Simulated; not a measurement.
## Nudged elastic band run: BClFH$_{3}$O

The input (input.yaml):

```yaml
crystal:
  periodic: [false, false, false]
  atoms:
    - { symbol: B, position_ang: [-0.042985, -0.473955, 0.008751] }
    - { symbol: H, position_ang: [-0.030729, -1.055293, 1.058134] }
    - { symbol: Cl, position_ang: [1.515725, 0.105442, -0.655893] }
    - { symbol: O, position_ang: [-1.132311, -0.271285, -0.740123] }
    - { symbol: H, position_ang: [-1.945749, -0.582625, -0.321109] }
    - { symbol: F, position_ang: [0.059826, 1.962514, 1.323776] }
    - { symbol: H, position_ang: [0.775622, 1.811801, 0.745363] }
basis:
  gaussian: { orbitals: def2-SVP }
hamiltonian:
  xc: b3lyp
neb:
  order_check: false
  images: 7
  f_tol: 0.05
  max_iterations: 60
  final_atoms:
    - { symbol: B, position_ang: [-0.28984369, 0.42475331, -0.66571558] }
    - { symbol: H, position_ang: [0.95789135, 0.14465096, 3.14145054] }
    - { symbol: Cl, position_ang: [0.98362349, -0.10958913, -1.78218254] }
    - { symbol: O, position_ang: [-1.52679668, -0.09447978, -0.67597614] }
    - { symbol: H, position_ang: [-1.66145795, -0.783544, -1.33855987] }
    - { symbol: F, position_ang: [-0.00487154, 1.37296345, 0.21045306] }
    - { symbol: H, position_ang: [0.74085403, 0.54184418, 2.52942953] }
  initial_path:
    images:
      - { positions_ang: [[-0.042985, -0.473955, 0.008751], [-0.030729, -1.055293, 1.058134], [1.515725, 0.105442, -0.655893], [-1.132311, -0.271285, -0.740123], [-1.945749, -0.582625, -0.321109], [0.059826, 1.962514, 1.323776], [0.775622, 1.811801, 0.745363]] }
      - { positions_ang: [[-0.03397175, -0.35086569, 0.0012499], [0.00046261, -0.81290413, 1.17157555], [1.52145467, 0.113735, -0.75417687], [-1.1669917, -0.19780814, -0.71655839], [-1.8941479, -0.65042865, -0.35711316], [0.1259907, 1.84432932, 1.13531817], [0.64660236, 1.55054129, 0.93860381]] }
      - { positions_ang: [[-0.0249585, -0.22777637, -0.00625121], [0.03165423, -0.57051527, 1.28501711], [1.52718434, 0.122028, -0.85246075], [-1.20167239, -0.12433129, -0.69299378], [-1.84254679, -0.7182323, -0.39311733], [0.1921554, 1.72614465, 0.94686034], [0.51758272, 1.28928158, 1.13184462]] }
      - { positions_ang: [[-0.01594525, -0.10468706, -0.01375231], [0.06284584, -0.3281264, 1.39845866], [1.532914, 0.130321, -0.95074462], [-1.23635309, -0.05085443, -0.66942917], [-1.79094569, -0.78603595, -0.42912149], [0.2583201, 1.60795997, 0.75840251], [0.38856308, 1.02802187, 1.32508544]] }
      - { positions_ang: [[-0.006932, 0.01840226, -0.02125342], [0.09403745, -0.08573753, 1.51190022], [1.53864367, 0.138614, -1.0490285], [-1.27103378, 0.02262242, -0.64586456], [-1.73934459, -0.8538396, -0.46512566], [0.3244848, 1.48977529, 0.56994467], [0.25954344, 0.76676216, 1.51832625]] }
      - { positions_ang: [[-0.07765992, 0.11999002, -0.18236896], [0.31000093, -0.02814041, 1.9192878], [1.39988863, 0.07656322, -1.23231701], [-1.33497451, -0.00665313, -0.65339246], [-1.71987293, -0.8362657, -0.68348421], [0.24214572, 1.46057233, 0.48007177], [0.37987109, 0.71053266, 1.77110207]] }
      - { positions_ang: [[-0.14838784, 0.22157778, -0.3434845], [0.5259644, 0.02945671, 2.32667538], [1.26113358, 0.01451244, -1.41560552], [-1.39891523, -0.03592868, -0.66092035], [-1.70040127, -0.8186918, -0.90184276], [0.15980663, 1.43136937, 0.39019887], [0.50019874, 0.65430317, 2.02387789]] }
      - { positions_ang: [[-0.21911577, 0.32316555, -0.50460004], [0.74192787, 0.08705384, 2.73406296], [1.12237853, -0.04753835, -1.59889403], [-1.46285596, -0.06520423, -0.66844824], [-1.68092961, -0.8011179, -1.12020131], [0.07746755, 1.40216641, 0.30032596], [0.62052638, 0.59807367, 2.27665371]] }
      - { positions_ang: [[-0.28984369, 0.42475331, -0.66571558], [0.95789135, 0.14465096, 3.14145054], [0.98362349, -0.10958913, -1.78218254], [-1.52679668, -0.09447978, -0.67597614], [-1.66145795, -0.783544, -1.33855987], [-0.00487154, 1.37296345, 0.21045306], [0.74085403, 0.54184418, 2.52942953]] }
```

Run as:

```bash
$ dft run input.yaml --threads 1 --pin off --max-ram 2048MiB --backend cpu --events-out ev --progress --plain --runs-dir out
```

Output, in part (warnings, iteration lines, the closing report on the highest movable image, with atoms numbered from 0):

```
NEB end point (image 0): max|allowed force component| = 1.511e-2 eV/Å (the criterion of neb.relax_end_points is 1.000e-2)
NEB end point (image 8): max|allowed force component| = 1.646e-2 eV/Å (the criterion of neb.relax_end_points is 1.000e-2)
NEB iter   1: max|band force component| = 7.548e1 eV/Å  barrier→ = 10.8909 eV  barrier← = 12.1309 eV  Δτ_max = 0.2000 Å  (228 SCF iters)
NEB iter   2: max|band force component| = 8.436e0 eV/Å  barrier→ = 1.4198 eV  barrier← = 2.6599 eV  Δτ_max = 0.2000 Å  (236 SCF iters)
NEB iter   3: max|band force component| = 5.348e0 eV/Å  barrier→ = 0.9755 eV  barrier← = 2.2155 eV  Δτ_max = 0.1982 Å  (215 SCF iters)
NEB iter   4: max|band force component| = 4.547e0 eV/Å  barrier→ = 0.8572 eV  barrier← = 2.0973 eV  Δτ_max = 0.1816 Å  (213 SCF iters)
NEB iter   5: max|band force component| = 1.630e0 eV/Å  barrier→ = 0.8038 eV  barrier← = 2.0438 eV  Δτ_max = 0.1031 Å  (205 SCF iters)
NEB iter   6: max|band force component| = 1.353e0 eV/Å  barrier→ = 0.7434 eV  barrier← = 1.9834 eV  Δτ_max = 0.1601 Å  (205 SCF iters)
NEB iter   7: max|band force component| = 7.383e-1 eV/Å  barrier→ = 0.7728 eV  barrier← = 2.0128 eV  Δτ_max = 0.1821 Å  (205 SCF iters)
NEB iter   8: max|band force component| = 5.930e-1 eV/Å  barrier→ = 0.7889 eV  barrier← = 2.0289 eV  Δτ_max = 0.2000 Å  (205 SCF iters)
NEB iter   9: max|band force component| = 4.550e0 eV/Å  barrier→ = 0.6699 eV  barrier← = 1.9099 eV  Δτ_max = 0.0993 Å  (208 SCF iters)
NEB iter  10: max|band force component| = 8.243e-1 eV/Å  barrier→ = 0.6874 eV  barrier← = 1.9274 eV  Δτ_max = 0.2000 Å  (203 SCF iters)
NEB iter  11: max|band force component| = 2.260e0 eV/Å  barrier→ = 1.0736 eV  barrier← = 2.3136 eV  Δτ_max = 0.1030 Å  (212 SCF iters)
NEB iter  12: max|band force component| = 1.338e0 eV/Å  barrier→ = 1.0589 eV  barrier← = 2.2989 eV  Δτ_max = 0.0996 Å  (200 SCF iters)
NEB iter  13: max|band force component| = 2.318e0 eV/Å  barrier→ = 0.9334 eV  barrier← = 2.1734 eV  Δτ_max = 0.0500 Å  (203 SCF iters)
NEB iter  14: max|band force component| = 1.671e0 eV/Å  barrier→ = 0.7566 eV  barrier← = 1.9966 eV  Δτ_max = 0.0503 Å  (200 SCF iters)
NEB iter  15: max|band force component| = 1.192e0 eV/Å  barrier→ = 0.6240 eV  barrier← = 1.8640 eV  Δτ_max = 0.1006 Å  (199 SCF iters)
NEB iter  16: max|band force component| = 1.426e0 eV/Å  barrier→ = 0.4160 eV  barrier← = 1.6560 eV  Δτ_max = 0.0500 Å  (203 SCF iters)
NEB iter  17: max|band force component| = 9.707e-1 eV/Å  barrier→ = 0.3983 eV  barrier← = 1.6383 eV  Δτ_max = 0.1034 Å  (201 SCF iters)
NEB iter  18: max|band force component| = 3.256e0 eV/Å  barrier→ = 0.5108 eV  barrier← = 1.7508 eV  Δτ_max = 0.0500 Å  (202 SCF iters)
NEB iter  19: max|band force component| = 8.917e-1 eV/Å  barrier→ = 0.3547 eV  barrier← = 1.5947 eV  Δτ_max = 0.1000 Å  (206 SCF iters)
NEB iter  20: max|band force component| = 1.022e0 eV/Å  barrier→ = 0.4768 eV  barrier← = 1.7168 eV  Δτ_max = 0.0502 Å  (185 SCF iters)
NEB iter  21: max|band force component| = 1.801e0 eV/Å  barrier→ = 0.5337 eV  barrier← = 1.7737 eV  CI = image 5  Δτ_max = 0.1046 Å  (187 SCF iters)
NEB iter  22: max|band force component| = 1.521e0 eV/Å  barrier→ = 0.9177 eV  barrier← = 2.1577 eV  CI = image 5  Δτ_max = 0.1002 Å  (210 SCF iters)
NEB iter  23: max|band force component| = 9.213e-1 eV/Å  barrier→ = 1.0819 eV  barrier← = 2.3220 eV  CI = image 5  Δτ_max = 0.0987 Å  (197 SCF iters)
NEB iter  24: max|band force component| = 5.905e-1 eV/Å  barrier→ = 1.0538 eV  barrier← = 2.2938 eV  CI = image 5  Δτ_max = 0.1002 Å  (199 SCF iters)
NEB iter  25: max|band force component| = 4.114e-1 eV/Å  barrier→ = 1.0415 eV  barrier← = 2.2815 eV  CI = image 5  Δτ_max = 0.1002 Å  (193 SCF iters)
NEB iter  26: max|band force component| = 2.210e-1 eV/Å  barrier→ = 1.0325 eV  barrier← = 2.2725 eV  CI = image 5  Δτ_max = 0.0997 Å  (193 SCF iters)
NEB iter  27: max|band force component| = 3.288e-1 eV/Å  barrier→ = 1.0298 eV  barrier← = 2.2698 eV  CI = image 5  Δτ_max = 0.0500 Å  (190 SCF iters)
NEB iter  28: max|band force component| = 3.062e-1 eV/Å  barrier→ = 1.0290 eV  barrier← = 2.2691 eV  CI = image 5  Δτ_max = 0.0500 Å  (182 SCF iters)
NEB iter  29: max|band force component| = 7.630e-2 eV/Å  barrier→ = 1.0289 eV  barrier← = 2.2689 eV  CI = image 5  Δτ_max = 0.0540 Å  (175 SCF iters)
NEB iter  30: max|band force component| = 6.587e-2 eV/Å  barrier→ = 1.0289 eV  barrier← = 2.2689 eV  CI = image 5  Δτ_max = 0.0284 Å  (167 SCF iters)
NEB iter  31: max|band force component| = 4.791e-2 eV/Å  barrier→ = 1.0289 eV  barrier← = 2.2689 eV  CI = image 5  Δτ_max = 0.0000 Å  (342 SCF iters)
Total energy: -18005.48788262 eV, -661.6894751283 hartree
Atom 0 at    -0.017842     0.117283     0.143516 Å, force     0.000916    -0.003571    -0.010951 eV/Å
Atom 1 at     0.312733    -0.142720     1.422709 Å, force     0.001356    -0.001162     0.004152 eV/Å
Atom 2 at     1.326645    -0.299257    -0.964152 Å, force    -0.002993     0.000952     0.001907 eV/Å
Atom 3 at    -1.301923    -0.249504    -0.093268 Å, force    -0.002595     0.004323     0.004965 eV/Å
Atom 4 at    -1.466194    -0.536744    -0.999305 Å, force     0.003635    -0.002175    -0.002386 eV/Å
Atom 5 at     0.077272     1.710142     0.545734 Å, force     0.000193    -0.002189     0.003735 eV/Å
Atom 6 at     0.268708     0.897399     1.363664 Å, force    -0.000511     0.003822    -0.001422 eV/Å
Dipole moment:    -0.102320    -0.149281     0.054597 e Å
```

The forces met the threshold. The profile has 2 maxima (images 3, 5) with wells between them (image 4): this band takes more than one step, which may be the mechanism or a detour left from its start path. Neighbouring images differ by up to 2.0 eV, so the band resolves the path poorly. A vibrational analysis at the climbing image gives one clearly imaginary mode, 1198i cm⁻¹: a first-order saddle point. The orbitals stay closed-shell, which can raise the energy where a bond breaks towards radicals; this wasn't checked here.

Final band (atoms are numbered from 1 in the order of the input):

```
image  path coordinate (Å)  energy (kJ/mol)  B1–H2 (Å)  F6–H7 (Å)  B1–F6 (Å)
    0                 0.00              0.0       1.20       0.93       2.77
    1                 0.86              9.4       1.20       0.93       2.78
    2                 1.73             23.4       1.21       0.93       2.80
    3                 2.59             24.0       1.20       0.93       2.79
    4                 3.45              9.8       1.21       0.93       2.51
    5                 4.31             99.3       1.35       1.17       1.65
    6                 5.40            -97.3       2.28       2.06       1.33
    7                 6.49           -119.0       3.32       2.62       1.32
    8                 7.57           -119.6       4.02       2.57       1.32
```

Run time: 7.2 min on 1 thread of Arm Neoverse V2 (shared host), peak memory 0.16 GiB.
